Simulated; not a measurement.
Reactions of C$_{2}$H$_{6}$Mg (`C[CH2][MgH]`).

Isolated molecules relaxed with PBE0-D4/def2-TZVP; ΔE leaves out vibrations. CCSD(T)/CBS adds triple-zeta CCSD(T) − MP2 to the extrapolated MP2 energy (def2 sets, frozen cores). This one scheme is used for every species, atoms too. DFT in def2-TZVPP. No spin–orbit coupling; open shells (•) take unrestricted orbitals. Spin–orbit coupling would lower the free atoms: a little for Cl. Elements past krypton have def2 core potentials. For Br, In, Mg, Sn outer-core shells are correlated without core-valence functions, so the limit isn't a true one: a few kJ/mol of doubt a bond, and 10 to 20 or more in all where bonds break to atoms. Scalar relativity is left out up to krypton. Each species was taken in one conformer, which may not be the lowest.

```json
{"reaction": "`C[CH2][MgH]` + `O[SiH](O)N[SiH2]F` → `CN([SiH2]F)[SiH](O)O` + `[CH3][MgH]`", "ωB97M-V (kcal/mol)": "4.2", "CCSD(T)/CBS(def2) (kcal/mol)": "4.9"}
{"reaction": "`C[CH2][MgH]` + H₂O → `[OH][MgH]` + `CC`", "ωB97M-V (kcal/mol)": "-38.2", "CCSD(T)/CBS(def2) (kcal/mol)": "-38.1"}
{"reaction": "`C[CH2][MgH]` + `[OH][In]([SH])[SH]` → `C[O][In]([SH])[SH]` + `[CH3][MgH]`", "ωB97M-V (kcal/mol)": "8.3", "CCSD(T)/CBS(def2) (kcal/mol)": "8.7"}
{"reaction": "`C[CH2][MgH]` + `CCO[SiH3]` → `[MgH][O][SiH3]` + `CCCC`", "ωB97M-V (kcal/mol)": "-55.7", "CCSD(T)/CBS(def2) (kcal/mol)": "-58.1"}
{"reaction": "`C[CH2][MgH]` + `F[CH2][SnH2][F]` → `C[CH2][Mg][F]` + `[CH3][SnH2][F]`", "ωB97M-V (kcal/mol)": "-71.9", "CCSD(T)/CBS(def2) (kcal/mol)": "-75.6"}
{"reaction": "`C[CH2][MgH]` + Cl• → `C[CH2][Mg]`• + HCl", "ωB97M-V (kcal/mol)": "-34.2", "CCSD(T)/CBS(def2) (kcal/mol)": "-32.8"}
{"reaction": "`C[CH2][MgH]` + `CF` → `CCCF` + `[MgH2]`", "ωB97M-V (kcal/mol)": "-3.8", "CCSD(T)/CBS(def2) (kcal/mol)": "-2.0"}
{"reaction": "`C[CH2][MgH]` + `C[Si](O)(O)Br` → `C[CH2][Mg][Br]` + `C[SiH](O)O`", "ωB97M-V (kcal/mol)": "-24.2", "CCSD(T)/CBS(def2) (kcal/mol)": "-26.0"}
{"reaction": "`C[CH2][MgH]` + `CCS` → `[MgH][SH]` + `CCCC`", "ωB97M-V (kcal/mol)": "-43.0", "CCSD(T)/CBS(def2) (kcal/mol)": "-43.1"}
{"reaction": "`C[CH2][MgH]` + `F[C](F)F`• → `C[CH2][Mg]`• + `FC(F)F`", "ωB97M-V (kcal/mol)": "-40.3", "CCSD(T)/CBS(def2) (kcal/mol)": "-39.6"}
```

Largest T1 diagnostic: 0.015, for `C[O][In]([SH])[SH]`.

Wall times of runs on species here (2 to 15 atoms): PBE0-D4/def2-TZVPP single point (27 runs), 0.2 to 15 s each on 2 to 4 threads, plus one NVIDIA H100 GPU for 2 of the runs; wB97M-V/def2-TZVPP single point (27 runs), 0.55 to 18 s each on 2 to 4 threads, plus one NVIDIA H100 GPU for 2 of the runs; PBE0-D4/def2-TZVP relaxation (27 runs), 0.65 s to 3.5 min each on 2 to 4 threads, plus one NVIDIA H100 GPU for 3 of the runs; PBE0-D4/def2-TZVP vibrational analysis (25 runs), 0.8 s to 3.9 min each on 2 to 4 threads, plus one NVIDIA H100 GPU for one of the runs. They ran on various AMD EPYC, Arm Neoverse and Intel Xeon processors (where recorded). Some hosts and some GPUs were shared, and the program was a development build.
